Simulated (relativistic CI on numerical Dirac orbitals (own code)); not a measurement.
Sensitivity of the levels of Rn XXVIII to α and to the nuclear radius

These numbers are calculated, not measured: Dirac-Coulomb-Breit CI, separate exchange-only KLI orbitals for each configuration, derivatives by finite differences, unscaled Slater integrals, QED left out (own radial code, finite nucleus).

CI space (outside the closed core [Ar] 3d10 4s2): 4p6 4d10 4f13, 4p6 4d10 4f12 5s, 4p6 4d10 4f11 5s2, 4p6 4d9 4f14, 4p6 4d10 4f12 5p, 4p6 4d10 4f12 5d, 4p5 4d10 4f14, 4p6 4d9 4f12 5s2. Levels of other configurations are missing.

With x = (α/α₀)² − 1 an excitation energy changes as ω = ω₀ + qx; K = 2q/ω₀ is the relative enhancement. Terms are leading LS components, so labels can repeat. The field-shift factor is F = δν/δ⟨r²⟩ for the transition from the lowest level.

Lowest level 4p6 4d10 4f13 2F°_7/2.

| Level | ω₀ (cm⁻¹) | q (cm⁻¹) | K | F (GHz/fm²) |
| --- | --- | --- | --- | --- |
| 4p6 4d10 4f13 2F°_5/2 | 58260 | 53750 | 1.85 | 4.63 |
| 4p6 4d10 4f12 5s 4H_13/2 | 775480 | -863600 | -2.23 | 1900 |
| 4p6 4d10 4f12 5s 2H_11/2 | 786824 | -858900 | -2.18 | 1890 |
| 4p6 4d10 4f12 5s 4F_9/2 | 790439 | -864700 | -2.19 | 1890 |
| 4p6 4d10 4f12 5s 2G_7/2 | 797469 | -861500 | -2.16 | 1890 |
| 4p6 4d10 4f12 5s 2D_3/2 | 829793 | -853400 | -2.06 | 1890 |
| 4p6 4d10 4f12 5s 2D_5/2 | 830254 | -856300 | -2.06 | 1890 |
| 4p6 4d10 4f12 5s 4H_9/2 | 835214 | -809000 | -1.94 | 1900 |
| 4p6 4d10 4f12 5s 4H_11/2 | 836356 | -810000 | -1.94 | 1890 |
| 4p6 4d10 4f12 5s 4F_7/2 | 846271 | -809100 | -1.91 | 1900 |
| 4p6 4d10 4f12 5s 2G_9/2 | 850560 | -808300 | -1.9 | 1890 |
| 4p6 4d10 4f12 5s 4F_5/2 | 855097 | -810900 | -1.9 | 1890 |
| 4p6 4d10 4f12 5s 2F_7/2 | 856061 | -806400 | -1.88 | 1890 |

At this charge transitions that keep the count of f electrons are usually good to a few per cent. Terms inside the open d or f shell come out 10 to 20 % too wide with unscaled integrals. Levels that differ in their count of f electrons can be misplaced by several ten thousand cm⁻¹, since the correlation energy of f electrons is missing or only estimated; rates across such gaps can be off by orders of magnitude.
